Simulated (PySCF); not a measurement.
Gas-phase reaction: 2 Zn + 3 C2H4 = 2 ZnCH3 + C4H6 (cyclic)

Energies from PySCF, thermal terms from the rigid-rotor harmonic-oscillator model, ideal gas at 1 bar. † marks an energy on the PBE0/def2-TZVP geometry and frequencies; other levels use their own. CCSD(T) freezes the core. 6-31G* has spherical d functions here. Open shells (unrestricted): ZnCH3 (multiplicity 2); the rest are closed-shell singlets. Zn: all electrons, no relativistic terms. ZnCH3: computed as isolated molecules; such fragments, hydroxides, amides, oligomers or adducts are transient or little studied in the gas. CCSD(T) isn't extrapolated to the basis-set limit; its ΔH°(298 K) is 167.6 kJ in def2-SVP and 158.5 kJ in def2-TZVPP. The harmonic model lacks anharmonicity and excited electronic states, which grow with temperature; levels with a mode under 35 cm⁻¹ are left out.

ΔH° and ΔS° at 298 K: BLYP/def2-TZVP† 230 kJ, -208 J/K; CCSD(T)/def2-SVP† 168 kJ, -208 J/K; HF/6-31G* 92 kJ, -211 J/K.

Q: With the heat capacities included, give log10 K (1 bar) at 600, 800, 1600, 1800, 2500 K from BLYP/def2-TZVP†, CCSD(T)/def2-SVP†, HF/6-31G*.

A: 
```csv
T (K),BLYP/def2-TZVP†,CCSD(T)/def2-SVP†,HF/6-31G*
600,-30.9,-25.4,-19.0
800,-25.8,-21.8,-17.0
1600,-18.1,-16.1,-13.8
1800,-17.2,-15.4,-13.4
2500,-15.2,-13.9,-12.6
```
